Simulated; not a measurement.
Problem. All-electron atom: neutral tennessine in [Rn] 5f14 6d10 7s2 7p4.5 7d0.5 (fractional occupations, a model configuration). All-electron calculation, Dirac Kohn-Sham, BLYP, spin-unpolarised, spherical densities, finite nucleus; open shells fill j = l - 1/2 first; Fermi nuclear charge, rms radius 6.13 fm (estimated from 0.836 A^(1/3) + 0.57 fm). Program: a radial shooting solver on a logarithmic mesh with Libxc functionals. Some entries of the table are withheld. Estimate them.

orbital  occ.  eigenvalue (hartree)  <r> (bohr)  <1/r> (bohr^-1)
1s1/2       2             -7945.813    0.008990            209.5
2s1/2       2             -1651.723     0.03680            57.21
2p1/2       2                   (1)     0.02800            58.87
2p3/2       4                   (2)     0.04237            30.32
3s1/2       2             -447.5886     0.09839            19.72
3p1/2       2             -429.4704     0.09028            20.01
3p3/2       4             -303.8270      0.1159            12.43
3d3/2       4             -273.6562     0.09850            12.33
3d5/2       6             -253.5228      0.1053            11.33
4s1/2       2             -131.1044      0.2113              (3)
4p1/2       2             -121.8011         (4)            8.305
4p3/2       4             -85.46702         (5)            5.746
4d3/2       4             -70.63458      0.2431            5.579
4d5/2       6             -65.08355      0.2549            5.217
4f5/2       6             -45.69073      0.2337            5.011
4f7/2       8             -44.03376      0.2392            4.877
5s1/2       2             -35.87267      0.4150            3.843
5p1/2       2             -31.54761      0.4190            3.764
5p3/2       4             -20.79455      0.5071            2.774
5d3/2       4             -14.40350      0.5307            2.577
5d5/2       6             -12.93602      0.5556            2.428
6s1/2       2              -7.51381      0.8250            1.750
6p1/2       2              -5.83590      0.8673            1.650
5f5/2       6              -5.28470      0.6201            2.092
5f7/2       8              -4.94850      0.6345            2.037
6p3/2       4              -3.32286       1.081            1.229
6d3/2       4              -1.30643       1.310              (6)
6d5/2       6              -1.07711       1.397              (7)
7s1/2       2              -0.93749       1.885           0.6982
7p1/2       2              -0.51733       2.199           0.5921
7p3/2     2.5              -0.22888       3.086           0.4076
7d3/2     0.5              -0.01189       11.55              (8)
7d5/2       0              -0.01079       12.65              (9)

Solution. 
(1) 2p1/2 eigenvalue (hartree): -1618.425
(2) 2p3/2 eigenvalue (hartree): -1102.861
(3) 4s1/2 <1/r> (bohr^-1): 8.309
(4) 4p1/2 <r> (bohr): 0.2060
(5) 4p3/2 <r> (bohr): 0.2522
(6) 6d3/2 <1/r> (bohr^-1): 0.9986
(7) 6d5/2 <1/r> (bohr^-1): 0.9293
(8) 7d3/2 <1/r> (bohr^-1): 0.1164
(9) 7d5/2 <1/r> (bohr^-1): 0.1038

The run behind this needed 0.27 s of wall time on one thread (processor not recorded).
